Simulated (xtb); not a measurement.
C6H9FO2, singlet, geometry from GFN2-xTB, atoms displaced at random by about 0.06 Å a coordinate; GFN2-xTB in xtb.

A correct input:

Here is a job for xtb.
```
$ xtb mol.xyz --gfn 2 --chrg 0 --uhf 0 --opt --json

# file mol.xyz
18

C      3.12097006     0.03207004    -0.31982943
C      1.79946202    -0.53199480    -0.33585029
F      1.49829142    -1.69048003    -0.58801769
C      0.66823474     0.39506976     0.17367813
O      0.75795262     1.43854420     0.46767078
O     -0.58589172    -0.42681455     0.05135077
C     -1.69167118     0.37102887     0.57914419
C     -2.72259155    -0.73659702     0.97697256
C     -2.24801897     1.20019485    -0.71598302
H      3.97306163    -0.62262641    -0.75690898
H      3.30227125     1.06806957    -0.05357916
H     -1.45760514     1.09389043     1.24184877
H     -2.22066588    -1.27588280     1.75660569
H     -2.91831882    -1.30746467     0.10458532
H     -3.55636626    -0.26057111     1.21157268
H     -3.20513322     1.65991318    -0.39675044
H     -2.40720105     0.49214951    -1.53235260
H     -1.54585576     1.86080140    -0.97140952
```

It converges to -30.28504 Eh.

Edit:
```diff
-$ xtb mol.xyz --gfn 2 --chrg 0 --uhf 0 --opt --json
+$ xtb mol.xyz --gfn 2 --chrg 0 --uhf 0 --opt --iterations 3 --json
```

Task: What does the program do after this edit?

Result: --iterations 3 is too few SCF cycles. The run doesn't converge: `-1- scf: Self consistent charge iterator did not converge`.

Edit:
```diff
-$ xtb mol.xyz --gfn 2 --chrg 0 --uhf 0 --opt --json
+$ xtb mol.xyz --gfn 2 --chrg 0 --uhf 0 --opt --gnf2 --json
```

Task: What happens when this is run?

Result: An option is misspelt. The program ignores the option; the run is otherwise unchanged.

Edit:
```diff
-$ xtb mol.xyz --gfn 2 --chrg 0 --uhf 0 --opt --json
+$ xtb mol.xyz --gfn 3 --chrg 0 --uhf 0 --opt --json
```

Task: Predict the outcome of the edited job.

Result: --gfn 3 names no method. The program accepts it and gives the same energy as the correct input, -30.28504 Eh, so here the slip does no harm.
